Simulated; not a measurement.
Mulliken charges of CH$_{6}$B$_{2}$Si (`CB1B[SiH2]1`) from ωB97M-V/def2-TZVPP (PBE0-D4/def2-TZVP geometry).

| atom | x (Å) | y (Å) | z (Å) | charge (e) |
| --- | --- | --- | --- | --- |
| C1 | -1.270 | 0.750 | -0.886 | -0.299 |
| B2 | -0.431 | -0.450 | -0.448 | 0.171 |
| B3 | 0.496 | -1.531 | 0.084 | -0.341 |
| Si4 | 1.367 | -0.187 | 1.068 | -0.028 |
| H5 | -0.907 | 1.676 | -0.431 | 0.115 |
| H6 | -1.231 | 0.875 | -1.972 | 0.130 |
| H7 | -2.317 | 0.622 | -0.594 | 0.131 |
| H8 | 0.830 | -2.667 | 0.130 | 0.137 |
| H9 | 1.018 | 1.258 | 1.072 | -0.019 |
| H10 | 2.527 | -0.396 | 1.979 | 0.004 |

Problem. By hand: the dipole of these point charges (1 e Å = 4.8032 D).

Solution. Σ q r = (-0.365, 0.223, -0.249) e Å, of length 0.495 e Å = 2.38 D.

Problem. How does the dipole of the full density compare? (An estimate is asked.)

Solution. Computed: (-0.161, 0.405, -0.048) e Å, 2.11 D; the point charges give 1.13 times that, at 42° from its direction.

Point charges leave out the atoms' own dipoles, such as those of lone pairs, and Mulliken's split depends on the basis, so the two needn't agree.

Wall-clock times of runs on this molecule (10 atoms): PBE0-D4/def2-TZVPP single point, 2.8 s; B97M-V/def2-TZVPP single point, 9 s; wB97M-V/def2-TZVPP single point, 13 s; PBE0-D4/def2-TZVP relaxation, 24 s; PBE0-D4/def2-TZVP vibrational analysis, 2 min. They ran on 2 threads of Arm Neoverse V2. The hosts were shared, and the program was a development build.
